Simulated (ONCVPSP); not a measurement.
# Which change was made? (Np, ONCV)

```json
{"Element": "neptunium", "Generator": "ONCVPSP 4.0.1", "Type": "optimised norm-conserving Vanderbilt (ONCV)", "Functional": "PBEsol", "Relativity": "scalar-relativistic", "Frozen core": "[Xe] 4f14 5d10", "Valence charge": "15", "Reference configuration": "5f4 6s2 6p6 6d1 7s1 (charge +1)", "Partial waves": "6s+7s: rc 2.00 bohr, ncon 3, nbas 8, qcut 5.7 1/bohr, 2 projectors; 6p: rc 2.10 bohr, ncon 5, nbas 10, qcut 4.2 1/bohr, 1 projector; 6d: rc 4.00 bohr, ncon 4, nbas 8, qcut 4.3 1/bohr, 3 projectors, debl 3.4 Ha; 5f: rc 1.70 bohr, ncon 5, nbas 9, qcut 8.8 1/bohr, local", "Local potential": "the f channel", "Core correction": "Teter function, fcfact 1.75, rcfact 1.65"}
```

Cutoffs, loose and tight: the cutoffs (Ha) at which the residual kinetic energy of the hardest occupied pseudo-wave falls to 1 and 0.1 mHa per electron. They do not see the model core or the augmentation charge, which bear on the density cutoff. Test errors are all-electron minus pseudo excitation energies from the reference, over the configurations 5f4 6s2 6p6 6d1 7s2; 5f4 6s2 6p6 6d1 7s0; 5f4 6s2 6p6 6d0 7s0; 5f4 6s2 6p6 6d0 7s2; variants that change the core or the reference have their own tests.

The base gives: outcome: generated; cutoff, loose: 37 Ha; cutoff, tight: 91 Ha; bound ghosts: s, p; GHOST(+) flags above zero: d; largest test error (meV): -21.

Question: After one change the result is: outcome: generated; cutoff, loose: 37 Ha; cutoff, tight: 91 Ha; bound ghosts: s, p; GHOST(+) flags above zero: d; largest test error (meV): -58. Which change was it?
A. core correction Teter function, fcfact 7.6, rcfact 1.65
B. f: rc 1.9
C. p: nproj 3

Answer: A. The others give: p: nproj 3 → outcome: generated; cutoff, loose: 37 Ha; cutoff, tight: 91 Ha; bound ghosts: s; GHOST(+) flags above zero: p, d; largest test error (meV): -21 | f: rc 1.9 → outcome: generated; cutoff, loose: 33 Ha; cutoff, tight: 72 Ha; bound ghosts: p; GHOST(+) flags above zero: s, d; largest test error (meV): -22.

Run times: 4 timed runs behind this took 7.7 to 9.2 s of wall time each, on one thread (processor not recorded).
